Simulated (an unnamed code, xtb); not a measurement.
Final energies of Ge(Me)4 (drawn as [CH3][Ge]([CH3])([CH3])[CH3]), multiplicity 1 in kcal/mol relative to the start "every atom displaced at random, sigma 0.10 A", each level at its own relaxed geometry (xtb for GFN2-xTB, else the unnamed code in def2-TZVP; the unnamed code runs restricted). These are local relaxations, not a global search.

The structure taken as zero, at PBE0/def2-TZVP:

```xyz
17

C     -0.2199    -1.0422    -1.6463
Ge    -0.0001    -0.0002    -0.0001
C     -0.1097     1.9124    -0.4174
C     -1.4180    -0.4746     1.2682
C      1.7476    -0.3956     0.7955
H     -1.1879    -0.8354    -2.1073
H     -0.1633    -2.1122    -1.4360
H      0.5618    -0.7941    -2.3673
H      0.0138     2.5124     0.4866
H     -1.0781     2.1558    -0.8591
H      0.6704     2.1979    -1.1260
H     -2.4018    -0.2645     0.8434
H     -1.3732    -1.5369     1.5169
H     -1.3161     0.0972     2.1928
H      1.8313    -1.4579     1.0339
H      2.5533    -0.1359     0.1058
H      1.8899     0.1734     1.7166
```
Charge 0, spin multiplicity 1.

```csv
start,ends at PBE0 as,GFN2-xTB,PBE,PBE0
positions of Ge2 and C3 exchanged,C[C](C)(C)[GeH3] (C3v),-9.3,24.0,24.0
"every atom displaced at random, sigma 0.10 A",same bonds (Td),0.0,0.0,0.0
```

positions of Ge2 and C3 exchanged at PBE0: The multiplicity was held at 1; the product, tert-butylgermane, is a saturated closed-shell molecule.
